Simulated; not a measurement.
The numbers below are computed, except where a source is named.
Q: The curium ion Cm73+, [Ar] 3d5. Code: a radial shooting solver on a logarithmic mesh with Libxc functionals. Model: non-relativistic Kohn-Sham, exchange-only LDA, spin-polarised, spherical densities, point nucleus. Every spin shell is full or empty, so the densities are truly spherical. Functionals are evaluated on that one density, not self-consistently. Rank these exchange functionals by their error against the exact value of the orbitals, and give that value: LDA, B88, PBEsol, revPBE, PW91, OPTX, G96, EV93, r2SCAN, MS2.

A: Exact: -254.994 hartree. From best to worst, with 100 (|E| - |E exact|)/|E exact| (equal figures are ties): EV93 +0.02, B88 -0.06, r2SCAN -0.17, PW91 -0.18, G96 +0.29, revPBE -0.33, MS2 -0.62, OPTX +1.03, PBEsol -2.65, LDA -5.73.

Time and hardware: the run behind this took 0.11 s of wall time on one thread (processor not recorded).
